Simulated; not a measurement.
`CO[Si](C)(C)C[Si](Cl)(Cl)OC`, relaxed with RKS PBE0-D4/def2-TZVP in the Gaussian-basis code of the program from a GFN2-xTB geometry. The force threshold is 0.005 eV/Å; the program also tests the step.

The species carries charge 0 and has multiplicity 1.

Start:

```xyz
25

C    -0.642   -1.947    1.488
O    -0.724   -1.272    0.263
Si    0.493   -0.699   -0.676
C    -0.416   -0.091   -2.218
C     1.778   -2.056   -1.055
C     1.408    0.725    0.231
Si    0.419    2.337    0.375
Cl    0.823    3.561   -1.162
Cl    0.869    3.215    2.159
O    -1.191    2.240    0.261
C    -2.133    1.606    1.090
H     0.014   -2.815    1.410
H    -1.647   -2.278    1.754
H    -0.263   -1.286    2.271
H     0.277    0.400   -2.892
H    -0.888   -0.903   -2.759
H    -1.185    0.629   -1.959
H     2.491   -1.736   -1.807
H     1.290   -2.950   -1.431
H     2.343   -2.338   -0.171
H     2.343    0.934   -0.283
H     1.690    0.379    1.226
H    -2.116    0.532    0.908
H    -1.919    1.805    2.141
H    -3.113    2.009    0.835
```

Q: By how much does the energy fall, and how many steps does the optimiser take? (Best estimate.)

A: Computed: 3.75 kcal/mol, in 19 steps, 1 of them rejected.

Q: Which bonds change most? (Estimate.)

A: The calculation gave: C6–Si7 from 1.897 to 1.842 Å; Si3–C5 from 1.907 to 1.868 Å; Si7–Cl8 from 2.006 to 2.042 Å; Si3–C4 from 1.891 to 1.855 Å.

Q: Give the relaxed structure. (Estimate.)

A: Computed: 
```xyz
25

C    -0.628   -2.025    1.370
O    -0.793   -1.317    0.169
Si    0.458   -0.698   -0.720
C    -0.294   -0.107   -2.309
C     1.756   -2.009   -1.014
C     1.246    0.702    0.268
Si    0.340    2.305    0.282
Cl    0.810    3.378   -1.391
Cl    0.900    3.401    1.932
O    -1.276    2.185    0.267
C    -2.100    1.691    1.304
H    -0.006   -2.918    1.236
H    -1.611   -2.346    1.721
H    -0.174   -1.405    2.154
H     0.450    0.391   -2.936
H    -0.706   -0.949   -2.871
H    -1.100    0.604   -2.116
H     2.546   -1.621   -1.663
H     1.322   -2.886   -1.502
H     2.227   -2.336   -0.083
H     2.257    0.896   -0.104
H     1.361    0.362    1.305
H    -2.065    0.599    1.330
H    -1.799    2.095    2.276
H    -3.122    2.008    1.096
```

Wall-clock time of a run on this molecule (25 atoms): PBE0-D4/def2-TZVP relaxation, 38 s. It ran on one NVIDIA H100 GPU, with 6 threads (processor not recorded). The GPU was shared, and the program was a development build.
